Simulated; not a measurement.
# Abstraction of H: CH6GeS + Si(CC)F3 → CH5GeS + C2HF3Si

Gas-phase species: CH6GeS `C[S][GeH3]`, singlet; Si(CC)F3, doublet; CH5GeS `C[S][GeH2]`, doublet; C2HF3Si `C#C[Si](F)(F)F`, singlet. A radical takes H: the energy is the difference in strength between the Ge–H bond broken and the C–H bond made.

Shapes, held fixed at every level: PBE0-D4/def2-TZVP. Flexible molecules stand in one conformer, not always the lowest. Programs: an electronic-structure code. The zero-point and thermal change to 298 K, harmonic and unscaled (PBE0-D4/def2-TZVP), is +6.1 kJ/mol.

**Question.** Estimate ΔH(298 K) of this reaction.

**Answer.** B2PLYP/def2-TZVPP gives ΔH(298 K) = -226.0 kJ/mol; the levels span -231.3 to -152.5. The median of the levels is -220.2. No measured value is set beside it here. Spin contamination: Si(CC)F3 (⟨S²⟩ up to 1.18). Open shells run unrestricted. Relativity is left out for Ge. Outer-core shells of Ge are correlated, in sets that cover them unevenly. Core time is wall time times threads, on shared x86 and Arm servers, and rough.

| level | kind | ΔH(298 K) (kJ/mol) | core time (sum over the molecules) |
| --- | --- | --- | --- |
| HF/def2-SVP | Hartree–Fock | -152.5 | – |
| PBE-D4/def2-TZVPP | GGA | -231.3 | 35 s |
| r2SCAN-D4/def2-TZVPP | meta-GGA | -215.6 | 63 s |
| BHLYP-D4/def2-TZVPP | global hybrid | -220.2 | 46 s |
| r2SCAN0-D4/def2-TZVPP | global hybrid | -212.3 | 71 s |
| wB97M-V/def2-TZVPP | range-separated hybrid | -230.1 | 3.5 min |
| B2PLYP/def2-TZVPP | double hybrid | -226.0 | 71 s |

Cost: 32 timed runs behind this (inputs of 6 to 9 atoms) took 1.7 to 88 s of wall time each (median 4.5 s), on 2 to 4 threads of Arm Neoverse V1 or Arm Neoverse V2 (where recorded). Among them: PBE-D4/def2-TZVPP single point (4 runs), 1.7 to 3.9 s each; PBE0-D4/def2-TZVP vibrational analysis (4 runs), 69 to 88 s each. Each time covers all that its run computed. Some hosts were shared with other jobs. The program was a development build.
